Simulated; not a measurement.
Reactions of C6H14, SMILES `CCCCCC`.

Computed with an electronic-structure code on PBE0-D4/def2-TZVP structures; ΔE is electronic, products minus reactants. CCSD(T)/CBS adds triple-zeta CCSD(T) − MP2 to the extrapolated MP2 energy (def2 sets, frozen cores). This one scheme is used for every species. DFT in def2-TZVPP. One conformer a species, not always the lowest.

```csv
reaction,CCSD(T)/CBS(def2) (kcal/mol)
`CCCCCC` + CH₃OH → `CCCOC` + `CCC`,5.7
`CCCCCC` + HCl → `CCCCl` + `CCC`,?
`CCCCCC` + `FCCOCF` → `CC(F)OCCF` + `CCCCC`,-6.0
`CCCCCC` + `OC(O)F` → `CCOC(O)F` + `CCCC`,7.7
```

Problem. Fill in the missing values. (An estimate is asked.)

Solution. The program gave: `CCCCCC` + HCl → `CCCCl` + `CCC`: +2.9 kcal/mol.

Largest T1 diagnostic: 0.011, for `OC(O)F`.

Wall-clock times of runs on species here: PBE0-D4/def2-TZVP vibrational analysis (8 runs), 1.5 s to 3.6 min each. They ran on 2 to 4 threads of Arm Neoverse V1 or Intel Xeon Platinum 8488C (where recorded). Some shared hosts; development build.
